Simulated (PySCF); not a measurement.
Spectrum to structure. Computed with TDDFT PBE0/def2-SVPD, vertical, gas phase, core orbitals frozen in the response in PySCF. Geometries: GFN2-xTB, one conformer each.

```json
{"state": "S1", "ν̃ (cm⁻¹)": "50760", "f": "0.0066", "main configurations (H = HOMO, L = LUMO)": "H-1→L (97%)"}
{"state": "S2", "ν̃ (cm⁻¹)": "55630", "f": "0.082", "main configurations (H = HOMO, L = LUMO)": "H→L+1 (56%), H→L (37%)"}
{"state": "S3", "ν̃ (cm⁻¹)": "56160", "f": "0.096", "main configurations (H = HOMO, L = LUMO)": "H→L (41%), H→L+1 (34%), H-1→L+1 (11%)"}
{"state": "S4", "ν̃ (cm⁻¹)": "56610", "f": "0.037", "main configurations (H = HOMO, L = LUMO)": "H-1→L+1 (72%), H-1→L+2 (12%), H→L (9%)"}
{"state": "S5", "ν̃ (cm⁻¹)": "59680", "f": "0.033", "main configurations (H = HOMO, L = LUMO)": "H-1→L+2 (75%), H-1→L+3 (11%), H-1→L+1 (8%)"}
{"state": "S6", "ν̃ (cm⁻¹)": "60280", "f": "0.015", "main configurations (H = HOMO, L = LUMO)": "H→L+3 (70%), H→L+2 (24%)"}
```

Triplets computed (Tamm–Dancoff): 4.36, 6.05 eV.

Orbital energies (eV): HOMO-3 -9.08, HOMO-2 -8.78, HOMO-1 -7.16, HOMO -7.09, LUMO 0.41, LUMO+1 0.94, LUMO+2 1.35.

Question: Which candidate is it? All have the formula C7H10.
A. `CC1=CC=C(C)C1`
B. `C=C[C@@H](C)C1=CC1`
C. `C=C(C)[C@@H]1[C@@H]2C[C@@H]21`
D. `C[C@@H]1[C@H]2C[C@@H]3[C@H]2[C@H]13`

Answer: C. Its S1 lies at 6.29 eV; the nearest of the others has S1 at 5.82 eV. S1 is HOMO-1→LUMO (97%). Löwdin shares by element: HOMO carbon 81% or more (atoms not listed hold the other 19%); LUMO carbon 54% or more, hydrogen 13% or more (atoms not listed hold the other 33%). At the same level the other candidates give, for their lowest levels:
- `C[C@@H]1[C@H]2C[C@@H]3[C@H]2[C@H]13`: 6.98 eV (f 0.005); 7.28 eV (f 0.002); 7.37 eV (f 0.007); 7.49 eV (f 0.008); 7.60 eV (f 0.012); T1 6.89 eV; HOMO -7.12, LUMO 0.97 eV
- `C=C[C@@H](C)C1=CC1`: 5.82 eV (f 0.127); 6.28 eV (f 0.017); 6.67 eV (f 0.040); 6.80 eV (f 0.083); 6.92 eV (f 0.005); T1 4.03 eV; HOMO -6.89, LUMO -0.18 eV
- `CC1=CC=C(C)C1`: 4.73 eV (f 0.145); 5.43 eV (f 0.000); 5.96 eV (f 0.000); 6.43 eV (f 0.000); 6.67 eV (f 0.001); T1 2.89 eV; HOMO -5.75, LUMO -0.29 eV

Shape of the structure used: `[CH2:1]=[C:2]([CH3:3])[C@@H:4]1[C@@H:5]2[CH2:6][C@H:7]12`: C1–C2–C4–C5 104°.

Time and hardware: 4 timed runs behind this (TDDFT PBE0/def2-SVPD; inputs of 17 atoms) took 33 s to 1.9 min of wall time each, on one thread of Arm Neoverse V1 or Intel Xeon Platinum 8175M (where recorded). Some hosts were shared, so the times are rough.
